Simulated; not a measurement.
Reaction (ligand exchange at a B–N bond): `BN=CSC` + `[SiH3][GaH][SH]` → `B[S][GaH][SiH3]` + `CSC=N`

Computed with an electronic-structure code on PBE0-D4/def2-TZVP structures; ΔE is electronic, products minus reactants. CBS: MP2 limit from def2 TZ/QZ plus the TZ coupled-cluster correction, frozen cores. Functionals use def2-TZVPP. B3LYP here is the variant with VWN-RPA as its local correlation; programs differ in this. For Ga outer-core shells are correlated without core-valence functions, which leaves a few kJ/mol of doubt a bond. Scalar relativity is left out up to krypton. Each species was taken in one conformer, which may not be the lowest.

```csv
level,ΔE (kJ/mol)
r2SCAN-D4,46.0
B3LYP-D4,47.6
r2SCAN,46.2
CCSD/CBS(def2),32.3
```

(1) What does CCSD(T)/CBS give? (Estimate.)

Largest T1 diagnostic among the species: 0.015.

## Answers

(1) The calculation gave: +32.5 kJ/mol. The listed levels differ from it by 13.5, 15.1, 13.7, -0.2 kJ/mol.

The D4 term adds −3.3 kJ/mol with B3LYP and −1.5 kJ/mol with PBE0; it sums over pairs of atoms, weighted by their polarisabilities, and B3LYP, whose exchange is more repulsive, gets the larger term. From PBE to PBE0 (25 % exact exchange), in def2-TZVPP and without D4, ΔE moves by −7.3 kJ/mol.

CCSD(T)/CBS has its own doubt, a few kJ/mol and more with outer-core shells, so smaller differences from it don't rank the levels.

Wall-clock times of runs on species here (8 to 11 atoms): PBE0-D4/def2-TZVPP single point (4 runs), 2.5 to 6 s each on 2 to 4 threads; PBE0-D4/def2-TZVP vibrational analysis (3 runs), 69 s to 2.4 min each on 2 threads, plus one NVIDIA H100 GPU for one of the runs. They ran on various AMD EPYC, Arm Neoverse and Intel Xeon processors. The hosts and some GPUs were shared, and the program was a development build.
